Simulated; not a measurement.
The gradient vanishes at this geometry of GeH5.

```xyz
6

Ge     0.0000     0.0000     0.0000
H      1.6501     0.0000     0.0000
H      0.5099     1.5695     0.0000
H     -1.3349     0.9700     0.0000
H     -1.3349    -0.9700     0.0000
H      0.5099    -1.5695     0.0000
```
Charge 0, spin multiplicity 2.

Task: A frequency calculation with frozen-core MP2/def2-TZVP, unrestricted follows. What does it show?

Result: Saddle of order 5, 1449i, 1449i, 1174i, 1174i cm⁻¹. Harmonic wavenumbers (cm⁻¹): 1449i, 1449i, 1174i, 1174i, 418i, 546, 546, 1258, 1259, 1638, 1639, 1783. The lowest imaginary mode moves mainly H4, H5, H6, H3. Stepping along it and relaxing lowers the energy by 566.8 kJ/mol: it ends as separated GeH4 + H (closest contact H2···H6 4.0 Å), SMILES [GeH4].[H], and the point group is then C2v (very flat minimum (lowest mode 10i cm⁻¹; its symmetry is not resolved)). At the final point <S²> of the reference = 0.75. At the first point: <S²> of the reference determinant is 1.90 against 0.75 for a pure state, so the energy is that of a mixture of spin states. At the end point: Which piece holds the spin is not read from the run. At the end point: Distances between the pieces and their soft modes are only loosely converged.
